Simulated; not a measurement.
Values are calculated unless marked as measured or tabulated.
Pa57+, 34 electrons, occupied as [Ar] 3d10 4s2 4p4 (the NIST ground configuration).

Code: a radial shooting solver on a logarithmic mesh with Libxc functionals. Model: scalar-relativistic Kohn-Sham, B86b exchange with PBE correlation, spin-polarised, spherical densities, finite nucleus; open shells are filled with parallel spins first (spin-orbit coupling, left out, can overturn this in heavy ions); Fermi nuclear charge, rms radius 5.6995 fm.

Energy parts (eV):
part                       energy
total                  -669137.59
kinetic                 793731.86
electron-nucleus      -1569899.44
Hartree                 116100.45
exchange-correlation     -9070.47

Orbitals (lengths in bohr, moments of r in powers of bohr; r(90%) holds 90 % of the orbital's charge):
orbital  occ.  eigenvalue (eV)  <1/r>  r(90%)
1s up       1        -116183.0  120.2  0.0257
1s down     1        -116180.1  120.2  0.0257
2s up       1        -24279.16  28.38  0.0908
2s down     1        -24277.61  28.38  0.0908
2p up       3        -20802.75  23.85  0.0883
2p down     3        -20800.38  23.85  0.0883
3s up       1        -8398.435  10.64   0.217
3s down     1        -8396.020  10.64   0.217
3p up       3        -7420.308  9.375   0.225
3p down     3        -7417.580  9.376   0.225
3d up       5        -6589.412  8.708   0.210
3d down     5        -6586.862  8.710   0.210
4s up       1        -4056.114  5.186   0.416
4s down     1        -4044.247  5.190   0.416
4p up       3        -3690.489  4.705   0.437
4p down     1        -3678.591  4.705   0.437
4d up       0        -3359.659  4.397   0.439
4d down     0        -3348.480  4.399   0.439
5s up       0        -2380.740  3.053   0.685
5s down     0        -2375.663  3.050   0.686

The highest occupied level is 4p down at -3678.6 eV. Summed over all electrons, <r^2> = 1.076 bohr^2, which gives a Langevin (diamagnetic) susceptibility term of -0.852 x 10^-6 cm^3/mol.

Cost: the run behind this took 0.15 s of wall time on one thread (processor not recorded).
